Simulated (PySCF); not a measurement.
In(Cl)(OH)(OMe) (CH4ClInO2), SMILES [Cl][In]([O]C)[OH].

Coordinates come from a B3LYP-D3(BJ)/def2-SVP optimisation. The def2 effective core potentials stand for the cores of In; spin–orbit coupling is left out. The values are those of a single conformer.

Two levels are set side by side: PBE/def2-TZVP (PySCF) and PBE0/def2-TZVP (PySCF). Same geometry, gas phase. Differences are taken from unrounded values.

| quantity | PBE |
|---|---|
| orbital gap (eV) | 3.15 |
| highest occupied level (eV) | -6.50 |
| lowest empty level (eV) | -3.34 |
| dipole moment (D) | 1.47 |
| mean polarisability (bohr³) | 71.7 |

### Question
These are the PBE values. What does PBE0 give? (The exact figures need the calculation; the answer reports its results.)

### Answer

```tsv
quantity	PBE0	PBE minus PBE0
orbital gap (eV)	5.57	-2.42
highest occupied level (eV)	-8.03	1.54
lowest empty level (eV)	-2.46	-0.88
dipole moment (D)	1.43	0.04
mean polarisability (bohr³)	66.8	4.9
```

Without exact exchange PBE keeps part of each electron's self-repulsion, which lifts occupied levels and narrows the gap. Loosely held outer electrons make PBE densities more polarisable. Differences between two approximate levels are no errors against the true value.

Rough cost on one machine, each run with all the roots and properties that it gave: PBE0 against PBE within a factor of 2.
